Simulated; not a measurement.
def2 core potentials replace the inner electrons of Sn.

Z-matrix (Å, degrees):
```
Sn
C 1 2.1203
C 2 1.3337 1 121.23
H 2 1.0959 3 121.15 1 179.97
H 3 1.0962 2 122.45 4 179.99
H 3 1.0964 5 116.23 2 180.00
S 1 2.4214 2 105.28 4 179.57
Sn 7 2.4163 1 103.74 2 179.99
H 8 1.7057 7 106.53 1 179.93
S 8 2.4170 9 106.61 7 -119.99
S 8 2.4170 9 106.59 7 120.06
Sn 10 2.4189 8 103.87 9 -179.74
H 12 1.7058 10 106.43 8 179.88
S 12 2.4142 13 106.96 10 -119.99
S 12 2.4180 13 106.57 10 119.68
Sn 15 2.4179 12 103.63 13 179.97
H 16 1.7058 15 106.54 12 -179.96
S 16 2.4145 17 106.95 11 119.88
```
Charge 0, spin multiplicity 1.

Q: Estimate the HOMO–LUMO gap, dipole moment, LUMO, total energy and HOMO that CAM-B3LYP-D3(BJ)/def2-SVP // PBE0-D3(BJ)/def2-SVP run with an electronic-structure code returns for this input.

A: 
The HOMO–LUMO gap comes out as 7.73 eV. The dipole moment is 0.282 e·Å, the LUMO is -0.88 eV and the total energy comes out as -3325.6271 Ha. The HOMO is -8.61 eV.
